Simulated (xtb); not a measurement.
CH$_{3}$Cl$_{2}$Si (SMILES C[Si](Cl)Cl), doublet, geometry from GFN2-xTB.

The xtb input:
```
$ xtb mol.xyz --gfn 1 --uhf 1 --alpb methanol --json

# file mol.xyz
7

C     -2.01893835    -0.48835810    -0.00921030
Si    -0.23081554    -0.09736185    -0.53333853
Cl     1.04857991    -1.42708373     0.33708838
Cl     0.27405550     1.77962342     0.08689332
H     -2.11035886    -0.42589345     1.07439724
H     -2.30897346    -1.48877870    -0.31358728
H     -2.72042203     0.21471190    -0.44649774
```

Q: What does this run give for the total energy, partial charges in atom order, dipole moment?

A: 
total energy: -14.1568 Eh
partial charges in atom order: C1 -0.17, Si2 0.29, Cl3 -0.14, Cl4 -0.14, H5 0.06, H6 0.05, H7 0.05
dipole moment: 2.47 D
